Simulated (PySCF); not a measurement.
Isomers of CH6N2Si. Gas-phase values, no solvent. One relaxed conformer stands for each flexible species; it need not be the lowest. Strings in code marks are SMILES.

All values below come from PBE-D3(BJ)/def2-TZVP // PBE0-D4/def2-TZVP run with PySCF 2.14.0. All candidates: neutral, multiplicity 1. Excitations are Tamm–Dancoff values on a coarser integration grid. The basis has no diffuse functions, so Rydberg states are missing or too high.

```json
{
 "LUMO": "-1.91 eV",
 "T1 excitation (TDA)": "3.29 eV",
 "HOMO": "-5.56 eV"
}
```

Question: Identify which member has these values.
(A) `C1N[SiH2]N1`
(B) `N/C=[SiH]\N`
(C) `C=N[SiH2]N`

Answer: C, `C=N[SiH2]N`. The others give `N/C=[SiH]\N`: -1.71 eV, 1.66 eV, -4.08 eV; `C1N[SiH2]N1`: -0.85 eV, 4.18 eV, -5.16 eV
